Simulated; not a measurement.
All values below come from frozen-core CCSD(T)/def2-SVP // B3LYP-D3(BJ)/def2-SVP run with an electronic-structure code.

Input:
```yaml
crystal:
  periodic: [false, false, false]
  atoms:
    - { symbol: N, position_ang: [-0.001276, 1.175553, 1.360282] }
    - { symbol: B, position_ang: [0.000619, 0.870976, -1.328871] }
    - { symbol: N, position_ang: [-0.000544, -1.175659, 1.360192] }
    - { symbol: B, position_ang: [0.001161, -0.870873, -1.328937] }
    - { symbol: B, position_ang: [0.918678, 1.447238, 0.163132] }
    - { symbol: B, position_ang: [0.919606, -1.446657, 0.162989] }
    - { symbol: B, position_ang: [-0.919944, 1.446482, 0.161878] }
    - { symbol: B, position_ang: [-0.91901, -1.44709, 0.161792] }
    - { symbol: B, position_ang: [1.108597, 0.000273, 1.272535] }
    - { symbol: B, position_ang: [1.414828, 0.000477, -0.717766] }
    - { symbol: B, position_ang: [-1.110014, -0.000373, 1.271505] }
    - { symbol: B, position_ang: [-1.413879, -0.000419, -0.719885] }
    - { symbol: H, position_ang: [0.001179, 1.551132, -2.314748] }
    - { symbol: H, position_ang: [0.00213, -1.55095, -2.314869] }
    - { symbol: H, position_ang: [1.714425, 2.329922, 0.296543] }
    - { symbol: H, position_ang: [1.715878, -2.328872, 0.296362] }
    - { symbol: H, position_ang: [-1.716529, 2.328541, 0.294427] }
    - { symbol: H, position_ang: [-1.715072, -2.329636, 0.294247] }
    - { symbol: H, position_ang: [2.007633, 0.000541, 2.05397] }
    - { symbol: H, position_ang: [2.491781, 0.000851, -1.236487] }
    - { symbol: H, position_ang: [-2.010232, -0.0007, 2.051578] }
    - { symbol: H, position_ang: [-2.490116, -0.000756, -1.240068] }
basis:
  gaussian: { orbitals: def2-SVP }
correlation:
  method: ccsd_t
```

Output:

```
Functional definition: HF
2230 factors; integrals over basis functions are off by at most 1.0e-3 eV
mean field evaluation 1: about -9824.0687 eV, gradient 4.0e1 eV
mean field evaluation 2: about -9824.3401 eV, gradient 4.0e1 eV
mean field evaluation 4: about -9830.5214 eV, gradient 6.5e0 eV
mean field evaluation 8: about -9830.6530 eV, gradient 1.4e-1 eV
mean field evaluation 16: about -9830.3587 eV, gradient 1.3e0 eV
mean field -9830.65316354 eV, -361.2698403040 hartree, gradient 3.9e-6 eV, S^2 0.000000; 0 other end points of the search recorded, 0 dependent functions left out
12 core orbitals not correlated
reference -9830.65316354 eV, -361.2698403040 hartree; 25, 25 occupied and 181, 181 virtual orbitals, 2230 factors
second order -36.13042350 eV of doubles, -0.00000000 eV of singles
cycle   1  -35.65740084 eV  change    4.7e-1 eV  update   1.9e-1
cycle   2  -36.89703416 eV  change    -1.2e0 eV  update   6.3e-2
cycle   3  -37.17572143 eV  change   -2.8e-1 eV  update   3.2e-2
cycle   4  -37.17049355 eV  change    5.2e-3 eV  update   1.2e-2
cycle   5  -37.16591778 eV  change    4.6e-3 eV  update   9.6e-3
cycle   6  -37.17160182 eV  change   -5.7e-3 eV  update   5.3e-3
cycle   7  -37.17044379 eV  change    1.2e-3 eV  update   2.6e-3
cycle   8  -37.17042211 eV  change    2.2e-5 eV  update   9.0e-4
cycle   9  -37.17117962 eV  change   -7.6e-4 eV  update   5.1e-4
cycle  10  -37.17109092 eV  change    8.9e-5 eV  update   1.7e-4
cycle  11  -37.17104053 eV  change    5.0e-5 eV  update   7.6e-5
cycle  12  -37.17112354 eV  change   -8.3e-5 eV  update   2.6e-5
cycle  13  -37.17112152 eV  change    2.0e-6 eV  update   1.2e-5
perturbative correction -2.00657670 eV, -0.0737403335 hartree
Total energy: -9869.83086176 eV, -362.7095941580 hartree
```

Cost: very roughly 12 core-minutes.
